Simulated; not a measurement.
trans-[FeCl2(acac)2]- (C10H14Cl2FeO4⁻) was relaxed with PBE-D4 (def2-SVP) in these states: charge -1 doublet, charge -1 quartet, charge -1 sextet. The geometries follow in no particular order.

A:

```xyz
31

Fe    0.030   -0.029    0.009
Cl   -1.531    1.312   -1.108
Cl    1.584   -1.358    1.139
O    -1.343   -0.436    1.513
C    -1.281   -0.018    2.708
C    -2.221   -0.708    3.686
C    -0.429    1.008    3.190
C     0.470    1.751    2.385
C     1.301    2.847    3.035
O     0.663    1.593    1.141
H    -2.186   -0.279    4.705
H    -3.258   -0.653    3.296
H    -1.954   -1.785    3.732
H    -0.491    1.264    4.258
H     1.068    2.996    4.107
H     1.145    3.799    2.486
H     2.374    2.588    2.926
O     1.395    0.380   -1.501
C     1.293    0.004   -2.708
C     2.201    0.728   -3.691
C     0.424   -1.003   -3.196
C    -0.452   -1.767   -2.384
C    -1.313   -2.837   -3.039
O    -0.602   -1.645   -1.131
H     2.142    0.325   -4.721
H     1.920    1.802   -3.702
H     3.249    0.676   -3.331
H     0.448   -1.224   -4.273
H    -1.100   -2.972   -4.117
H    -2.379   -2.558   -2.909
H    -1.167   -3.801   -2.508
```

B:

```xyz
31

Fe   -0.0177   -0.0099    0.0016
Cl    1.6275    1.5852   -0.1583
Cl   -1.6576   -1.6082    0.1616
O     0.8488   -0.7975    1.5131
C     1.4475   -1.9245    1.5794
C     1.7290   -2.3885    2.9968
C     1.8411   -2.7260    0.4893
C     1.6247   -2.3762   -0.8730
C     2.0793   -3.3424   -1.9588
O     1.0690   -1.3152   -1.2730
H     2.3399   -3.3108    3.0320
H     2.2417   -1.5793    3.5558
H     0.7611   -2.5709    3.5091
H     2.3505   -3.6748    0.7110
H     2.6468   -4.2094   -1.5673
H     2.6988   -2.7966   -2.6995
H     1.1834   -3.7112   -2.5008
O    -0.8834    0.7804   -1.5095
C    -1.4581    1.9200   -1.5786
C    -1.7211    2.3906   -2.9973
C    -1.8401    2.7289   -0.4899
C    -1.6354    2.3737    0.8727
C    -2.0676    3.3505    1.9580
O    -1.1031    1.3008    1.2729
H    -2.3253    3.3173   -3.0365
H    -0.7456    2.5689   -3.4965
H    -2.2316    1.5863   -3.5652
H    -2.3283    3.6885   -0.7131
H    -2.6290    4.2221    1.5680
H    -1.1611    3.7122    2.4873
H    -2.6844    2.8157    2.7087
```

C:

Cartesian coordinates in Å:
```
Fe -0.005 0.001 0.000
Cl 2.242 -0.432 0.080
Cl -2.252 0.434 -0.080
O -0.375 -1.815 0.469
C -0.543 -2.745 -0.385
C -0.851 -4.102 0.220
C -0.473 -2.606 -1.790
C -0.206 -1.386 -2.452
C -0.167 -1.350 -3.969
O 0.009 -0.262 -1.893
H -0.932 -4.901 -0.542
H -0.058 -4.368 0.949
H -1.803 -4.043 0.788
H -0.640 -3.502 -2.405
H -0.307 -2.349 -4.424
H 0.803 -0.927 -4.301
H -0.959 -0.667 -4.339
O 0.365 1.817 -0.469
C 0.541 2.745 0.385
C 0.855 4.102 -0.219
C 0.474 2.606 1.790
C 0.203 1.387 2.452
C 0.168 1.350 3.969
O -0.019 0.264 1.893
H 0.930 4.902 0.542
H 1.813 4.040 -0.777
H 0.070 4.366 -0.957
H 0.646 3.501 2.406
H 0.303 2.349 4.424
H 0.967 0.672 4.336
H -0.797 0.918 4.304
```

Q: Judge from the bond lengths which geometry belongs to which state (an estimate).

A: A is the charge -1 sextet (Fe1–O24 2.076 Å, Fe1–O10 2.077 Å, Fe1–O18 2.077 Å); B is the charge -1 quartet (Fe1–O24 2.124 Å, Fe1–O10 2.124 Å, Fe1–O18 1.912 Å); C is the charge -1 doublet (Fe1–O24 1.911 Å, Fe1–O10 1.911 Å, Fe1–O18 1.911 Å).

The name describes the sextet; other states may take another shape.

Time and hardware: 3 timed runs behind this (PBE-D4/def2-SVP relaxation; inputs of 31 atoms) took 95 s to 2.1 min of wall time each, on 8 threads of Arm Neoverse V2. Launch command: `dft run in.yaml --threads 8 --pin off --events-out ev --progress --plain --max-ram 19148MiB`. The hosts were shared, so the times are rough. The program was a development build.
